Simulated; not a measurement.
Ideal-gas functions of B$_{2}$FGaH$_{4}$O, SMILES `[OH][GaH][BH]BF` at 400 K and 1 bar, from a frequency run at PBE0-D4/def2-TZVP.

Molar mass 130.38 g/mol, point group C1 (symmetry number 1), electronic degeneracy 1, moments of inertia 71.619, 375.196, 421.852 u Å². Harmonic wavenumbers (cm⁻¹, unscaled): 48, 79, 125, 190, 285, 344, 461, 502, 583, 674, 681, 719, 838, 859, 931, 1097, 1331, 1988, 2519, 2603, 3906.

Use S(trans) = R[1.5 ln M + 2.5 ln T − 1.1517]; rotational temperatures θ = 24.2544 K / I; S(rot) = R[ln(√π/σ · √(T³/θAθBθC)) + 1.5]; for each mode x = 1.438777 ν̃/T, S = R[x/(eˣ − 1) − ln(1 − e⁻ˣ)] and H = RT x/(eˣ − 1); 1 cm⁻¹ = 0.0119627 kJ/mol; R = 8.31446 J/(mol·K).

**Question.** By hand: the entropy, in J/(mol·K).

**Answer.** Translation 175.7. Rotation: θ = 0.3387, 0.0646, 0.0575 K, giving 119.7. Vibration, mode by mode: 22.93, 18.80, 15.03, 11.64, 8.46, 7.05, 5.00, 4.45, 3.53, 2.73, 2.68, 2.40, 1.71, 1.61, 1.31, 0.81, 0.40, 0.05, 0.01, 0.01, 0.00, in all 110.6. Electronic 0.0. Sum 406.0 J/(mol·K).

**Question.** By hand: H − E and G − E in kJ/mol, counted from the electronic energy.

**Answer.** Zero-point energy ½ × 20763 × 0.0119627 = 124.2; thermal vibration 22.0; translation, rotation and pV give 4 RT = 13.3. H − E = 159.5 kJ/mol, and G − E = 159.5 − 400 × 406.0/1000 = -2.9 kJ/mol.

Vibration gives 27 % of the entropy, 56.8 J/(mol·K) of it from the modes under 150 cm⁻¹: soft modes count most, and the harmonic formula is weakest for them. The sum counts one conformer and one mirror image; others add a mixing term.

Wall-clock times of runs on this molecule (9 atoms): PBE0-D4/def2-TZVP relaxation, 56 s; PBE0-D4/def2-TZVP vibrational analysis, 2.1 min. They ran on 4 threads of Arm Neoverse V1. The hosts were shared, and the program was a development build.
